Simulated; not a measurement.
The gradient vanishes at this geometry of CCl(CH3).

```xyz
6

C      0.8234     0.0000    -0.7725
Cl     2.0994     0.0000     0.3888
C     -0.4823     0.0000    -0.0593
H     -1.3140     0.0000    -0.7752
H     -0.5632    -0.8784     0.6090
H     -0.5632     0.8784     0.6090
```
Charge 0, spin multiplicity 1.

Minimum or saddle, according to PBE/def2-TZVP, restricted as run?

First-order saddle, 242i cm⁻¹. Modes (cm⁻¹): 242i, 396, 683, 714, 977, 1043 (the lowest ones). The lowest imaginary mode moves mainly H6, H5, H4. Stepping along it and relaxing lowers the energy by 5.46 kJ/mol: the bonds are kept, in a shape that is bent, 110° (that point against this one: sorted bond angles differing by up to 9°; Cl–C–C–H torsions 3/121/131° against 58/180°), and the point group is then C1 (minimum). The multiplicity was held at 1; other spin states were not compared, and one may lie lower.
